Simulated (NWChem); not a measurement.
System: BPH$_{6}$; SMILES of its parts B.P

The following NWChem deck was run.

```
start job
memory heap 200 mb stack 900 mb global 1100 mb
geometry units angstroms noautosym nocenter noautoz
  B      0.000000     0.000000    -1.363729
  H      0.762684     0.907148    -1.654109
  H      0.404271    -1.114077    -1.654109
  H     -1.166955     0.206929    -1.654109
  P      0.000000     0.000000     0.557940
  H      1.230544    -0.218160     1.225484
  H     -0.804204    -0.956603     1.225484
  H     -0.426340     1.174762     1.225484
end
basis spherical
  B library iglo-iii
  H library iglo-iii
  P library iglo-iii
end
dft
  xc b3lyp
  iterations 150
end
property
  shielding 4 1 2 5 6
end
task dft property
```

NWChem printed, in part:

```
             Northwest Computational Chemistry Package (NWChem) 7.3.0
             --------------------------------------------------------

                             Geometry "geometry" -> ""
                             -------------------------

 Output coordinates in angstroms (scale by  1.889725989 to convert to a.u.)

  No.       Tag          Charge          X              Y              Z
 ---- ---------------- ---------- -------------- -------------- --------------
    1 B                    5.0000     0.00000000     0.00000000    -1.36372900
    2 H                    1.0000     0.76268400     0.90714800    -1.65410900
    3 H                    1.0000     0.40427100    -1.11407700    -1.65410900
    4 H                    1.0000    -1.16695500     0.20692900    -1.65410900
    5 P                   15.0000     0.00000000     0.00000000     0.55794000
    6 H                    1.0000     1.23054400    -0.21816000     1.22548400
    7 H                    1.0000    -0.80420400    -0.95660300     1.22548400
    8 H                    1.0000    -0.42634000     1.17476200     1.22548400

 Effective nuclear repulsion energy (a.u.)      59.1582682980

                              NWChem Property Module
                              ----------------------

  itol2e modified to match energy
  convergence criterion.

                                 NWChem DFT Module
                                 -----------------

 Summary of "ao basis" -> "ao basis" (spherical)
 ------------------------------------------------------------------------------
       Tag                 Description            Shells   Functions and Types
 ---------------- ------------------------------  ------  ---------------------
 B                          iglo-iii                15       35   7s6p2d
 H                          iglo-iii                 6       10   4s2p
 P                          iglo-iii                18       44   8s7p3d

  itol2e modified to match energy
  convergence criterion.

[...]

          -----------------------------------------
          Chemical Shielding Tensors (GIAO, in ppm)
          -----------------------------------------

                                NWChem CPHF Module
                                ------------------

  scftype          =     RHF
  nclosed          =       13
  nopen            =        0
  variables        =     1638
  # of vectors     =        3
  tolerance        = 0.10D-03
  level shift      = 0.00D+00
  max iterations   =       50
  max subspace     =       30

 SCF residual:    3.1859420854075847E-005

Iterative solution of linear equations
  No. of variables     1638
  No. of equations        3
  Maximum subspace       30
        Iterations       50
       Convergence  1.0D-04

   iter   nsub   residual    time
   ----  ------  --------  ---------
     1      3    2.48D-01      71.2
     2      6    9.34D-03      78.0
     3      9    4.04D-04      84.7
     4     12    1.61D-05      91.3

      Atom:    1  B
        Diamagnetic
    187.8213     -0.0000      0.0000
     -0.0000    187.8213     -0.0000
      0.0000     -0.0000    201.3781

        Paramagnetic
    -40.8779     -0.0000     -0.0000
     -0.0000    -40.8780     -0.0000
     -0.0000     -0.0000    -55.2055

        Total Shielding Tensor
    146.9435     -0.0000      0.0000
     -0.0000    146.9433     -0.0000
      0.0000     -0.0000    146.1727

           isotropic =     146.6865
          anisotropy =       0.3855

          Principal Components and Axis System
                 1           2           3
              146.9435    146.9433    146.1727

      1         0.9988      0.0497     -0.0000
      2        -0.0497      0.9988      0.0001
      3         0.0000     -0.0000      1.0000

      Atom:    2  H
        Diamagnetic
     28.0068      4.3604     -2.8615
      4.3604     29.5272     -3.4035
     -2.8615     -3.4035     30.1766

        Paramagnetic
      1.5722     -2.0159      1.1904
     -2.0159      0.8693      1.4158
      1.1904      1.4158      1.1992

        Total Shielding Tensor
     29.5791      2.3445     -1.6711
      2.3445     30.3965     -1.9876
     -1.6711     -1.9876     31.3758

           isotropic =      30.4504
          anisotropy =       6.0974

          Principal Components and Axis System
                 1           2           3
               34.5154     29.2280     27.6079

      1         0.4959      0.4102      0.7654
      2         0.5898      0.4878     -0.6435
      3        -0.6373      0.7706     -0.0000

      Atom:    3  P
        Diamagnetic
    971.7747      0.0000     -0.0000
      0.0000    971.7747     -0.0000
     -0.0000     -0.0000    972.9605

        Paramagnetic
   -588.3353      0.0000     -0.0000
      0.0000   -588.3356      0.0000
     -0.0000      0.0000   -472.5081

        Total Shielding Tensor
    383.4394      0.0000     -0.0000
      0.0000    383.4392      0.0000
     -0.0000      0.0000    500.4524

           isotropic =     422.4437
          anisotropy =     117.0131

          Principal Components and Axis System
                 1           2           3
              500.4524    383.4394    383.4392

      1        -0.0000      0.9997     -0.0257
      2         0.0000      0.0257      0.9997
      3         1.0000      0.0000     -0.0000

      Atom:    4  H
        Diamagnetic
     35.0433     -2.0601      6.5862
     -2.0601     23.7886     -1.1676
      6.5862     -1.1676     27.8180

        Paramagnetic
     -5.3783      1.0698     -2.1230
      1.0698      0.4662      0.3764
     -2.1230      0.3764     -0.1067

[...]
```

Level: B3LYP/IGLO-III, GIAO. Coordinates come from a PBE0/def2-SVP optimisation. The output numbers the shielded atoms by their place in the input's list. The printed shielding anisotropy is the first printed principal value minus the mean of the other two.
